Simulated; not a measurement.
**Molecular dynamics of C2H7AlFN**

Input:

```yaml
crystal:
  periodic: [false, false, false]
  atoms:
    - { symbol: "N", position_ang: [-1.322429, 0.490233, 1.108157] }
    - { symbol: C, position_ang: [-0.247702, -0.366211, 0.519153] }
    - { symbol: Al, position_ang: [1.557919, 0.372242, 0.388635] }
    - { symbol: C, position_ang: [-0.256689, -0.542544, -1.031631] }
    - { symbol: F, position_ang: [1.062642, -0.016563, -1.398335] }
    - { symbol: H, position_ang: [-1.257872, 1.43153, 0.636465] }
    - { symbol: H, position_ang: [-2.252072, 0.122347, 0.764334] }
    - { symbol: H, position_ang: [-0.325188, -1.359809, 0.984593] }
    - { symbol: H, position_ang: [2.719483, -0.534444, 0.651908] }
    - { symbol: H, position_ang: [1.694262, 1.864117, 0.399071] }
    - { symbol: H, position_ang: [-0.289017, -1.58558, -1.410544] }
    - { symbol: H, position_ang: [-1.006438, 0.069684, -1.577706] }
basis:
  gaussian: { orbitals: STO-3G }
hamiltonian:
  xc: pbe0
md:
  timestep: 1.0
  n_steps: 127
  ensemble: nve
  temperature: 500.0
  initial_velocities: maxwell_boltzmann
  seed: 289697
```

Launched with:

```bash
$ dft run input.yaml --threads 1 --pin off --max-ram 2048MiB --backend cpu --events-out ev --progress --plain --runs-dir out
```

It starts from a relaxed structure.

Output, in part (one step line in 5, the closing report, with atoms numbered from 0):

```
md step     0: t =     0.00 fs  T =   500.0 K  F+E_penalty+E_count = -12818.58519254 eV  E_kin = 0.646300 eV  conserved = -12817.93889255 eV  (21 SCF iters)
md step     5: t =     5.00 fs  T =   312.3 K  F+E_penalty+E_count = -12818.33789145 eV  E_kin = 0.403642 eV  conserved = -12817.93424934 eV  (25 SCF iters)
md step    10: t =    10.00 fs  T =   210.3 K  F+E_penalty+E_count = -12818.20552386 eV  E_kin = 0.271870 eV  conserved = -12817.93365356 eV  (26 SCF iters)
md step    15: t =    15.00 fs  T =   269.6 K  F+E_penalty+E_count = -12818.28258745 eV  E_kin = 0.348515 eV  conserved = -12817.93407255 eV  (25 SCF iters)
md step    20: t =    20.00 fs  T =   289.9 K  F+E_penalty+E_count = -12818.30901693 eV  E_kin = 0.374715 eV  conserved = -12817.93430238 eV  (26 SCF iters)
md step    25: t =    25.00 fs  T =   253.0 K  F+E_penalty+E_count = -12818.26171952 eV  E_kin = 0.326996 eV  conserved = -12817.93472379 eV  (27 SCF iters)
md step    30: t =    30.00 fs  T =   325.8 K  F+E_penalty+E_count = -12818.35364718 eV  E_kin = 0.421162 eV  conserved = -12817.93248559 eV  (25 SCF iters)
md step    35: t =    35.00 fs  T =   314.7 K  F+E_penalty+E_count = -12818.34099841 eV  E_kin = 0.406772 eV  conserved = -12817.93422643 eV  (24 SCF iters)
md step    40: t =    40.00 fs  T =   204.2 K  F+E_penalty+E_count = -12818.19532648 eV  E_kin = 0.263900 eV  conserved = -12817.93142695 eV  (26 SCF iters)
md step    45: t =    45.00 fs  T =   203.4 K  F+E_penalty+E_count = -12818.19603741 eV  E_kin = 0.262906 eV  conserved = -12817.93313092 eV  (25 SCF iters)
md step    50: t =    50.00 fs  T =   275.6 K  F+E_penalty+E_count = -12818.28652257 eV  E_kin = 0.356246 eV  conserved = -12817.93027634 eV  (25 SCF iters)
md step    55: t =    55.00 fs  T =   277.3 K  F+E_penalty+E_count = -12818.28967559 eV  E_kin = 0.358461 eV  conserved = -12817.93121490 eV  (25 SCF iters)
md step    60: t =    60.00 fs  T =   247.6 K  F+E_penalty+E_count = -12818.25050140 eV  E_kin = 0.320052 eV  conserved = -12817.93044960 eV  (26 SCF iters)
md step    65: t =    65.00 fs  T =   336.9 K  F+E_penalty+E_count = -12818.36818234 eV  E_kin = 0.435474 eV  conserved = -12817.93270857 eV  (25 SCF iters)
md step    70: t =    70.00 fs  T =   296.0 K  F+E_penalty+E_count = -12818.31546348 eV  E_kin = 0.382560 eV  conserved = -12817.93290354 eV  (22 SCF iters)
md step    75: t =    75.00 fs  T =   188.4 K  F+E_penalty+E_count = -12818.17322468 eV  E_kin = 0.243506 eV  conserved = -12817.92971837 eV  (26 SCF iters)
md step    80: t =    80.00 fs  T =   275.2 K  F+E_penalty+E_count = -12818.28841008 eV  E_kin = 0.355688 eV  conserved = -12817.93272171 eV  (25 SCF iters)
md step    85: t =    85.00 fs  T =   330.0 K  F+E_penalty+E_count = -12818.35801198 eV  E_kin = 0.426611 eV  conserved = -12817.93140062 eV  (25 SCF iters)
md step    90: t =    90.00 fs  T =   314.9 K  F+E_penalty+E_count = -12818.34104209 eV  E_kin = 0.407084 eV  conserved = -12817.93395793 eV  (26 SCF iters)
md step    95: t =    95.00 fs  T =   263.1 K  F+E_penalty+E_count = -12818.27214866 eV  E_kin = 0.340128 eV  conserved = -12817.93202043 eV  (25 SCF iters)
md step   100: t =   100.00 fs  T =   226.6 K  F+E_penalty+E_count = -12818.22684504 eV  E_kin = 0.292936 eV  conserved = -12817.93390910 eV  (26 SCF iters)
md step   105: t =   105.00 fs  T =   257.4 K  F+E_penalty+E_count = -12818.26787674 eV  E_kin = 0.332779 eV  conserved = -12817.93509798 eV  (25 SCF iters)
md step   110: t =   110.00 fs  T =   264.3 K  F+E_penalty+E_count = -12818.27714316 eV  E_kin = 0.341679 eV  conserved = -12817.93546456 eV  (25 SCF iters)
md step   115: t =   115.00 fs  T =   334.7 K  F+E_penalty+E_count = -12818.36824585 eV  E_kin = 0.432672 eV  conserved = -12817.93557357 eV  (25 SCF iters)
md step   120: t =   120.00 fs  T =   270.7 K  F+E_penalty+E_count = -12818.28300715 eV  E_kin = 0.349910 eV  conserved = -12817.93309706 eV  (26 SCF iters)
md step   125: t =   125.00 fs  T =   282.4 K  F+E_penalty+E_count = -12818.30061810 eV  E_kin = 0.365045 eV  conserved = -12817.93557311 eV  (27 SCF iters)
md step   127: t =   127.00 fs  T =   211.7 K  F+E_penalty+E_count = -12818.19507685 eV  E_kin = 0.273658 eV  conserved = -12817.92141852 eV  (22 SCF iters)
Total energy: -12818.19509436 eV, -471.0599812330 hartree
Atom 0 at    -1.286606     0.519252     1.104722 Å, force    -0.173961    -0.179446    -0.321738 eV/Å
Atom 1 at    -0.223343    -0.390581     0.508102 Å, force    -0.792379     0.007444     0.576158 eV/Å
Atom 2 at     1.525744     0.358968     0.424993 Å, force     0.467354     2.210779    -0.818994 eV/Å
Atom 3 at    -0.261028    -0.570071    -1.019131 Å, force     3.422486    -1.617155     1.407178 eV/Å
Atom 4 at     1.057843    -0.005234    -1.463629 Å, force    -0.907446    -0.206538     1.290693 eV/Å
Atom 5 at    -1.124914     1.492314     0.712724 Å, force     0.346687    -0.240896     0.104546 eV/Å
Atom 6 at    -2.234319     0.304888     0.656278 Å, force     0.539416    -0.370715     0.189486 eV/Å
Atom 7 at    -0.222695    -1.375157     1.007178 Å, force    -0.531360     0.178396    -0.088760 eV/Å
Atom 8 at     2.825825    -0.308234     0.625541 Å, force     0.265776    -0.615433     0.069698 eV/Å
Atom 9 at     1.526421     1.900252     0.538001 Å, force    -0.043913    -0.914050    -0.187886 eV/Å
Atom 10 at    -0.255723    -1.627912    -1.337639 Å, force    -0.119957    -0.025650    -0.316357 eV/Å
Atom 11 at    -1.016089    -0.021381    -1.466085 Å, force    -2.472704     1.773265    -1.904022 eV/Å
Dipole moment:    -0.260669    -0.245651    -0.589403 e Å
```

All steps were run. The conserved energy stayed within 1.5 meV per atom of its start (net change 1.5 meV per atom), so the integration is sound. Over the second half the temperature averaged 0.50 of the 500 K drawn at the start: a run that starts near a minimum puts about half its kinetic energy into the potential. A run of 0.13 ps of so small a system gives no equilibrium averages. Limits of this set-up: minimal basis.

The same pairs are bonded in the first frame and the last. Pairs count as bonded within 1.25 times the sum of covalent radii (0.12 Å more for H–H).

Last frame:

```xyz
12
Properties=species:S:1:pos:R:3
N -1.287 0.519 1.105
C -0.223 -0.391 0.508
Al 1.526 0.359 0.425
C -0.261 -0.570 -1.019
F 1.058 -0.005 -1.464
H -1.125 1.492 0.713
H -2.234 0.305 0.656
H -0.223 -1.375 1.007
H 2.826 -0.308 0.625
H 1.526 1.900 0.538
H -0.256 -1.628 -1.338
H -1.016 -0.021 -1.466
```

The run took 12 min on 1 CPU thread of a shared host.
